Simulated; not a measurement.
Reactions of C3H7BO2 (`BC=C(O)OC`).

Calculated with an electronic-structure code (gas phase, PBE0-D4/def2-TZVP geometries, no zero-point term in ΔE). CCSD(T)/CBS is the MP2 limit (def2-TZVPP, def2-QZVPP) plus CCSD(T) − MP2 in def2-TZVPP, frozen cores. Double bonds are as drawn, so ΔE can hold a change between cis and trans. One conformer a species, not always the lowest.

```csv
reaction,MP2/CBS(def2) (kcal/mol),CCSD(T)/CBS(def2) (kcal/mol)
`B/C=C(/O)OC` + silanol → `BO[SiH3]` + `C=C(O)OC`,-25.9,-26.3
`B/C=C(/O)OC` + `C[SiH](N)Cl` → `BC[SiH](N)Cl` + `C=C(O)OC`,3.0,2.9
`B/C=C(/O)OC` + `CCN` → `BCCN` + `C=C(O)OC`,7.8,7.3
`B/C=C(/O)OC` + `CN[SiH2]N` → `BN[SiH2]NC` + `C=C(O)OC`,-26.7,-27.0
`B/C=C(/O)OC` + `CNBN` → `BNBNC` + `C=C(O)OC`,-21.8,-22.3
```

Largest T1 diagnostic: 0.013, for `B/C=C(/O)OC`.

Wall-clock times of runs on species here: CCSD(T)/def2-TZVPP single point (12 runs), 5.5 s to 7.2 min each. They ran on 2 to 4 threads of various AMD EPYC, Arm Neoverse and Intel Xeon processors (where recorded), plus one NVIDIA H100 GPU for one of the runs. Some shared hosts and GPUs; development build.
